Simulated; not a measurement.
Species: Os58+. Configuration: [Ne] 3s2 3p5 3d1 (not the ground configuration). Calculated with a radial shooting solver on a logarithmic mesh with Libxc functionals: scalar-relativistic Kohn-Sham, LDA (Slater exchange, Perdew-Zunger correlation), spin-unpolarised, spherical densities, finite nucleus; Fermi nuclear charge, rms radius 5.4126 fm.

Radial electron density D(r) = 4 pi r^2 rho(r):

```
   r/bohr * D(r) (the largest magnitude, 130, reaches the edge; | marks zero)
0.0006627 | *
0.0007472 | *
0.0008358 |  *
0.0009424 |  *
 0.001063 |   *
 0.001188 |    *
  0.00134 |     *
 0.001511 |      *
  0.00169 |       *
 0.001905 |        *
 0.002148 |          *
 0.002422 |            *
 0.002709 |              *
 0.003055 |                *
 0.003444 |                   *
 0.003852 |                     *
 0.004343 |                        *
 0.004897 |                           *
 0.005477 |                              *
 0.006176 |                                 *
 0.006963 |                                    *
 0.007788 |                                       *
 0.008781 |                                         *
 0.009901 |                                          *
  0.01107 |                                           *
  0.01249 |                                           *
  0.01408 |                                          *
  0.01575 |                                         *
  0.01775 |                                        *
  0.02002 |                                      *
  0.02239 |                                      *
  0.02525 |                                      *
  0.02846 |                                       *
  0.03209 |                                          *
   0.0359 |                                             *
  0.04047 |                                                 *
  0.04563 |                                                     *
  0.05104 |                                                      *
  0.05755 |                                                     *
  0.06489 |                                                *
  0.07258 |                                          *
  0.08183 |                                  *
  0.09226 |                           *
   0.1032 |                       *
   0.1164 |                     *
   0.1312 |                      *
   0.1467 |                        *
   0.1654 |                        *
   0.1865 |                     *
   0.2086 |                 *
   0.2352 |            *
   0.2652 |      *
   0.2967 |   *
   0.3345 | *
   0.3771 |*
   0.4252 *
   0.4756 *
   0.5363 *
   0.6046 *
```

D(r) has 3 maxima, at r = 0.0119, 0.0515, 0.158 bohr, and minima at 0.0235, 0.117 bohr, inside which lie 1.93, 10.64 electrons.

Cost: the calculation behind this took 0.1 s (wall time) on one thread (processor not recorded).
